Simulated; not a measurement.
Input (X2C-CCSD(T)/cc-pVTZ-DK):

Input:
```yaml
crystal:
  periodic: [false, false, false]
  atoms:
    - {symbol: Si, position_ang: [-0.50392268, -0.24438052, -0.41745619]}
    - {symbol: O, position_ang: [0.79281071, 0.27433534, 0.64173807]}
    - {symbol: H, position_ang: [0.71243174, 1.22664445, 0.71048216]}
basis:
  gaussian:
    orbitals: cc-pVTZ-DK
total_charge: -1
magnetization: {spin_polarized: false}
correlation: {method: ccsd_t, electrons: outside_noble_gas}
```

End of the output:

```
cycle   1  -10.09280768 eV  change   -7.4e-1 eV  update   2.0e-2
cycle   2  -10.11387531 eV  change   -2.1e-2 eV  update   4.8e-3
cycle   3  -10.11264236 eV  change    1.2e-3 eV  update   2.9e-3
cycle   4  -10.11296491 eV  change   -3.2e-4 eV  update   2.1e-3
cycle   5  -10.11470263 eV  change   -1.7e-3 eV  update   1.3e-3
cycle   6  -10.11499672 eV  change   -2.9e-4 eV  update   6.4e-4
cycle   7  -10.11574958 eV  change   -7.5e-4 eV  update   2.4e-4
cycle   8  -10.11585520 eV  change   -1.1e-4 eV  update   9.7e-5
cycle   9  -10.11582368 eV  change    3.2e-5 eV  update   3.7e-5
cycle  10  -10.11581212 eV  change    1.2e-5 eV  update   1.8e-5
cycle  11  -10.11581866 eV  change   -6.5e-6 eV  update   9.6e-6
coupled cluster: 0.14 GiB planned
perturbative correction -0.42128418 eV, -0.0154819082 hartree
Total energy: -9942.53187140 eV, -365.3813069837 hartree
Relativity: scalar
```
